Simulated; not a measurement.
Reaction (germylene formation by 1,1-elimination): `[F][GeH2][CH2][GeH3]` → `F[CH2][GeH3]` + `[GeH2]`

Gas-phase electronic energies from the program, PBE0-D4/def2-TZVP geometries. CBS: MP2 limit from def2 TZ/QZ plus the TZ coupled-cluster correction, frozen cores. Functionals use def2-TZVPP. B3LYP here is the variant with VWN-RPA as its local correlation; programs differ in this. For Ge outer-core shells are correlated without core-valence functions, which leaves a few kJ/mol of doubt a bond. Scalar relativity is left out up to krypton. Each species was taken in one conformer, which may not be the lowest.

CCSD(T)/CBS gives +81.3 kcal/mol.

(1) Another level gave +70.6 kcal/mol. Which?
A. PBE/def2-TZVPP
B. PBE-D4/def2-TZVPP
C. PBE0-D4/def2-TZVPP
D. B3LYP/def2-TZVPP

Largest T1 diagnostic among the species: 0.012.

## Answers

(1) D. B3LYP 70.6, PBE 74.0, PBE0-D4 79.5, PBE-D4 76.0 kcal/mol.

The D4 term adds +3.2 kcal/mol with B3LYP and +1.8 kcal/mol with PBE0; it sums over pairs of atoms, weighted by their polarisabilities, and B3LYP, whose exchange is more repulsive, gets the larger term. From PBE to PBE0 (25 % exact exchange), in def2-TZVPP and without D4, ΔE moves by +3.8 kcal/mol. In def2-TZVPP, CCSD(T) changes the Hartree–Fock value by +8.6 kcal/mol (the triples alone add +1.3 kcal/mol) and MP2 changes it by +15.5 kcal/mol.

CCSD(T)/CBS has its own doubt, a few kJ/mol and more with outer-core shells, so smaller differences from it don't rank the levels.

Wall-clock times of runs on species here (3 to 11 atoms): PBE-D4/def2-TZVPP single point (3 runs), 0.6 to 4.1 s each; PBE0-D4/def2-TZVP vibrational analysis (2 runs), 3 to 85 s each. They ran on 2 threads of AMD EPYC 7R13 or Arm Neoverse V1 (where recorded). Some hosts were shared, so the times are rough. The program was a development build.
